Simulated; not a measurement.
Reactions of CH$_{8}$AlBOSi (`[CH3][Al]([SiH3])[BH]O`).

Isolated molecules relaxed with PBE0-D4/def2-TZVP; ΔE leaves out vibrations. CCSD(T)/CBS is the MP2 limit (def2-TZVPP, def2-QZVPP) plus CCSD(T) − MP2 in def2-TZVPP, frozen cores. This one scheme is used for every species. For Ga outer-core shells are correlated without core-valence functions, which leaves a few kJ/mol of doubt a bond. Scalar relativity is left out up to krypton. One conformer a species, not always the lowest.

Question: Order these by ΔE at CCSD(T)/CBS, lowest first. (Estimate.)
A. `[CH3][Al]([SiH3])[BH]O` + `[SiH3]C1=CN1` → `[SiH3]C1=CN1[SiH3]` + `[CH3][AlH][BH]O`
B. `[CH3][Al]([SiH3])[BH]O` + HCl → `[CH3][Al]([Cl])[BH]O` + SiH₄
C. `[CH3][Al]([SiH3])[BH]O` + CH₃NH₂ → `C[NH][Al]([CH3])[SiH3]` + `BO`
D. `[CH3][Al]([SiH3])[BH]O` + HCl → `[CH3][Al]([SiH3])[Cl]` + `BO`
E. `[CH3][Al]([SiH3])[BH]O` + `[OH][GaH2]` → `[SiH3][O][GaH2]` + `[CH3][AlH][BH]O`
F. `[CH3][Al]([SiH3])[BH]O` → `BCO[SiH2][AlH2]`
G. `[CH3][Al]([SiH3])[BH]O` + CH₃OH → `[CH3][Al]([SiH3])[CH2]O` + `BO`
H. `[CH3][Al]([SiH3])[BH]O` + H–F → `[CH3][Al]([F])[BH]O` + SiH₄

Answer: D (-2.25 eV), H (-1.99 eV), B (-1.82 eV), C (-1.49 eV), E (-0.92 eV), G (-0.25 eV), A (-0.14 eV), F (+1.41 eV).

Largest T1 diagnostic: 0.015, for `[OH][GaH2]`.

Wall-clock times of runs on species here (2 to 15 atoms): PBE0-D4/def2-TZVPP single point (18 runs), 0.15 to 4.8 s each; CCSD(T)/def2-TZVPP single point (18 runs), 0.25 s to 23 min each. They ran on 2 to 4 threads of various AMD EPYC, Arm Neoverse and Intel Xeon processors (where recorded). Some hosts were shared, and the program was a development build.
